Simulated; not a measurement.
Values are calculated unless marked as measured or tabulated.
Question: The mean radii <r> (bohr) of the occupied orbitals of an atom or ion are listed with their occupations. Level of theory: Dirac Kohn-Sham, PBE, spin-unpolarised, spherical densities, finite nucleus; Fermi nuclear charge, rms radius of each element as measured or else 0.836 A^(1/3) + 0.57 fm (a radial shooting solver on a logarithmic mesh with Libxc functionals).

orbital  occ.      <r>
1s1/2       2  0.01457
2s1/2       2  0.06037
2p1/2       2  0.04913
2p3/2       4  0.05877
3s1/2       2   0.1547
3p1/2       2   0.1454
3p3/2       4   0.1617
3d3/2       4   0.1395
3d5/2       6   0.1443
4s1/2       2   0.3078
4p1/2       2   0.3025
4p3/2       1   0.3258

Name the element and its charge. Open shells, if any, fill j = l - 1/2 first.

Answer: Z = 88, radium, charge +55: Ra55+ in [Ar] 3d10 4s2 4p3. The 1s radius gives Z: for a bare nucleus <r> = (2 gamma + 1)/(2Z) with gamma = sqrt(1 - (Z/c)^2), 0.01439 bohr for Z = 88, and screening makes it slightly larger (0.01457 here). The occupations add up to 33, and the charge is Z minus that.

Cost: the run behind this needed 0.14 s of wall time on one thread (processor not recorded).
